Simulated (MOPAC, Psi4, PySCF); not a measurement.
Relaxed torsion scan: SMILES C([SiH2]CC)#C. Scanned: dihedral C2–Si3–C4–C5; all other coordinates were relaxed at GFN2-xTB. Points at φ and −φ are mirror images. Heavy atoms are numbered in the order of the SMILES C#C[SiH2]CC, hydrogens after them in the order of the atoms that carry them; the mirror image has the same energies with the sign of each dihedral reversed.

B3LYP/def2-TZVP // GFN2-xTB (Psi4); RKS-B3LYP/6-31G* = restricted B3LYP/6-31G*, spherical d // GFN2-xTB (PySCF); AM1, restricted, heats of formation // GFN2-xTB (MOPAC).

Energies in kJ/mol, each method relative to its own lowest point.

```csv
φ / °,B3LYP/def2-TZVP,RKS-B3LYP/6-31G*,AM1
-160,1.94,2.15,0.61
-140,5.33,5.19,1.91
-120,7.03,6.70,2.72
-100,5.18,5.08,2.42
-80,1.58,1.74,1.69
-60,0.00,0.00,1.79
-40,2.30,1.95,3.17
-20,6.57,5.92,5.14
0,8.75,7.95,6.15
20,6.57,5.92,5.14
40,2.30,1.95,3.17
60,0.00,0.00,1.79
80,1.58,1.74,1.69
100,5.18,5.08,2.42
120,7.03,6.70,2.72
140,5.33,5.19,1.91
160,1.94,2.15,0.61
180,0.29,0.70,0.00
```
